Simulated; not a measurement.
Reactions of BF$_{2}$H$_{3}$OSi (`B[Si](O)(F)F`).

Computed with an electronic-structure code on PBE0-D4/def2-TZVP structures; ΔE is electronic, products minus reactants. CCSD(T)/CBS is the MP2 limit (def2-TZVPP, def2-QZVPP) plus CCSD(T) − MP2 in def2-TZVPP, frozen cores. This one scheme is used for every species. DFT in def2-TZVPP. Elements past krypton have def2 core potentials. For I outer-core shells are correlated without core-valence functions, which leaves a few kJ/mol of doubt a bond. Each species was taken in one conformer, which may not be the lowest.

```json
{"reaction": "`B[Si](O)(F)F` + `C=CNC` → `BN(C)C=C` + `O[SiH](F)F`", "ωB97M-V (eV)": "-1.96", "CCSD(T)/CBS(def2) (eV)": "-1.99"}
{"reaction": "`B[Si](O)(F)F` + `CC(C)N` → `BNC(C)C` + `O[SiH](F)F`", "ωB97M-V (eV)": "-1.95", "CCSD(T)/CBS(def2) (eV)": "-1.92"}
{"reaction": "`B[Si](O)(F)F` + HI → `BI` + `O[SiH](F)F`", "ωB97M-V (eV)": "-1.03", "CCSD(T)/CBS(def2) (eV)": "-1.09"}
{"reaction": "`B[Si](O)(F)F` + CH₃OH → `BOC` + `O[SiH](F)F`", "ωB97M-V (eV)": "-1.91", "CCSD(T)/CBS(def2) (eV)": "-1.87"}
{"reaction": "`B[Si](O)(F)F` + NH₃ → `N[Si](O)(F)F` + BH₃", "ωB97M-V (eV)": "-1.00", "CCSD(T)/CBS(def2) (eV)": "-0.97"}
{"reaction": "`B[Si](O)(F)F` + `C[SiH2]N` → `BN[SiH2]C` + `O[SiH](F)F`", "ωB97M-V (eV)": "-1.81", "CCSD(T)/CBS(def2) (eV)": "-1.79"}
{"reaction": "`B[Si](O)(F)F` + `OB1CO1` → `BOB1CO1` + `O[SiH](F)F`", "ωB97M-V (eV)": "-1.53", "CCSD(T)/CBS(def2) (eV)": "-1.53"}
```

Largest T1 diagnostic: 0.015, for `BOB1CO1`.

Wall times of runs on species here (2 to 15 atoms): PBE0-D4/def2-TZVPP single point (17 runs), 0.35 to 5 s each; wB97M-V/def2-TZVPP single point (17 runs), 1.2 to 15 s each; MP2/def2-QZVPP single point (11 runs), 5 to 27 s each; PBE0-D4/def2-TZVP vibrational analysis (17 runs), 3.5 s to 3.8 min each. They ran on 2 to 4 threads of various AMD EPYC, Arm Neoverse and Intel Xeon processors (where recorded). Some hosts were shared, so the times are rough. The program was a development build.
